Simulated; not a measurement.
Starting geometry of a relaxation: C2H5AlO (intended: SMILES C=C[O][AlH2]), positions of O3 and Al4 exchanged.

```xyz
9

C     -1.8775    -0.3629     0.5196
C     -0.6336    -0.4062     0.0608
O      1.9550     0.6918    -0.4143
Al     0.2014     0.6978     0.2102
H     -2.2513     0.5262     1.0110
H     -2.5297    -1.2189     0.4055
H     -0.2770    -1.3052    -0.4285
H      2.5367    -0.6043    -1.1438
H      2.8760     1.9818    -0.2204
```
Charge 0, spin multiplicity 1.

### Question
What does the optimisation end at, by PBE/def2-TZVP, restricted?

### Answer
After 33 energy evaluations the energy has fallen by 228.5 kcal/mol and it rearranges. Against the start: No longer counted as bonds: C1–Al4 (2.35 → 2.90 Å). Newly counted as bonds: O3–H8 (1.60 → 0.98 Å), O3–H9 (1.60 → 0.97 Å). The end point (C1): minimum.

Final geometry:
```xyz
9

C     -1.8172    -0.4824     0.5293
C     -0.6430    -0.2483    -0.0886
O      2.0616     0.6545    -0.6214
Al     0.2548     1.5319     0.2325
H     -2.2822     0.2759     1.1750
H     -2.3869    -1.4163     0.4416
H     -0.2732    -1.0752    -0.7229
H      2.1883    -0.3145    -0.5937
H      2.8977     1.0745    -0.3517
```

Another start of this set ends 33.1 kcal/mol lower at this level (the intended structure, SMILES C=C[O][AlH2]; Cs). The run left the plane of its flat start without a push: numerical noise or an electronic solution of lower symmetry broke it. Bonds are judged by distance (1.2 times the sum of covalent radii, 1.32 for bridging hydrogen, 1.5 where pieces are held stiffly; atoms across a flat four-ring of two O, N, S or halogen bridges, and doubly bridged s-block atoms, are not joined).
